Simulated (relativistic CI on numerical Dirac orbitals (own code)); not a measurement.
Radial Dirac CI calculation of Lv⁹¹⁺.

Command:

```sh
python run_levels.py task.json out
```

Input:

```
atom Lv  Z=116  charge=91  electrons=25
nucleus A=293  rms_radius_fm=6.1226
hamiltonian dirac-coulomb  breit=on  qed=on  c_scale=1
orbitals kli  potential=per-configuration
slater_scale 1
correlation none
mixing on
grid step=0.0125 r_max=2
scf mixing=0.4 start=green max_iterations=20 tolerance=2e-08 node_fill=0.05
configurations
  [Ar] 3d7
  [Ne] 3s2 3p5 3d8
  [Ne] 3s2 3p4 3d9
end
```

Output:

```
SCF 1: [Ar] 3d7
 iter      energy (Ha)   residual   last orbital (Ha)
    1    -41812.048220   8.71e+00   -689.19628
    2    -41940.869562   5.11e+00   -614.93594
    3    -42006.594928   1.63e-01   -517.96534
    4    -42006.713330   5.90e-02   -519.23054
    5    -42006.725782   1.94e-04   -518.32989
    6    -42006.725757   4.44e-05   -518.32868
    7    -42006.725752   2.74e-06   -518.32794
    8    -42006.725752   2.68e-08   -518.32800
    9    -42006.725752   1.86e-08   -518.32800
SCF 2: [Ne] 3s2 3p5 3d8
 iter      energy (Ha)   residual   last orbital (Ha)
    1    -41730.389234   8.71e+00   -689.19628
    2    -41860.337891   5.11e+00   -614.66108
    3    -41926.586459   1.63e-01   -517.44506
    4    -41926.711392   6.09e-02   -518.73157
    5    -41926.724657   2.31e-04   -517.80291
    6    -41926.724628   5.64e-05   -517.80074
    7    -41926.724620   3.46e-06   -517.79978
    8    -41926.724620   3.49e-08   -517.79985
    9    -41926.724620   2.29e-08   -517.79985
   10    -41926.724620   3.71e-11   -517.79985
SCF 3: [Ne] 3s2 3p4 3d9
 iter      energy (Ha)   residual   last orbital (Ha)
    1    -41648.116518   8.71e+00   -689.19628
    2    -41779.255063   5.11e+00   -614.38663
    3    -41846.055142   1.64e-01   -516.92412
    4    -41846.187828   6.22e-02   -518.23247
    5    -41846.201786   2.77e-04   -517.27848
    6    -41846.201745   6.40e-05   -517.27565
    7    -41846.201737   3.70e-06   -517.27448
    8    -41846.201738   3.93e-08   -517.27456
    9    -41846.201738   2.42e-08   -517.27456
   10    -41846.201738   3.65e-11   -517.27456
orbital energies (Ha): 2s -1896.8009  2p1/2 -1864.9717  2p3/2 -1372.4915  3s -706.0516  3p1/2 -690.7958  3p3/2 -563.0204  3d3/2 -540.0062  3d5/2 -518.3280
configuration averages (Ha): Dirac-Coulomb, Breit, QED
  3p6 3d7                     -42006.725752   80.614049   63.248986
  3p5 3d8                     -41926.724620   79.860735   62.987473
  3p4 3d9                     -41846.201738   79.134196   62.726191
levels: no., configuration, term, J, E (cm-1), weight
   1 3p6 3d7                4F   9/2              0.0  0.50
   2 3p6 3d7                2P   3/2         213031.1  0.49
   3 3p6 3d7                2D   5/2         335572.8  0.54
   4 3p6 3d7                4F   7/2        4582649.3  0.79
   5 3p6 3d7                4F   9/2        4646122.4  0.42
   6 3p6 3d7                4P   3/2        4744970.4  0.38
   7 3p6 3d7                2H   11/2       4750016.1  1.00
   8 3p6 3d7                4P   5/2        4778339.4  0.50
   9 3p6 3d7                2P   1/2        4785438.0  0.52
  10 3p6 3d7                2F   7/2        4898016.9  0.66
  11 3p6 3d7                2F   5/2        4951928.1  0.55
  12 3p6 3d7                2D   3/2        5247443.7  0.88
  13 3p6 3d7                4F   5/2        9256377.0  0.72
  14 3p6 3d7                4P   3/2        9334394.8  0.37
lowest total energy -41888.902690 Ha
end: converged
```

Against the reference input this run has: iteration limit 20. The reference run ends at -41888.902690 Ha with Breit and QED terms. The change (iteration limit 20) leaves the energy and the levels as they were.
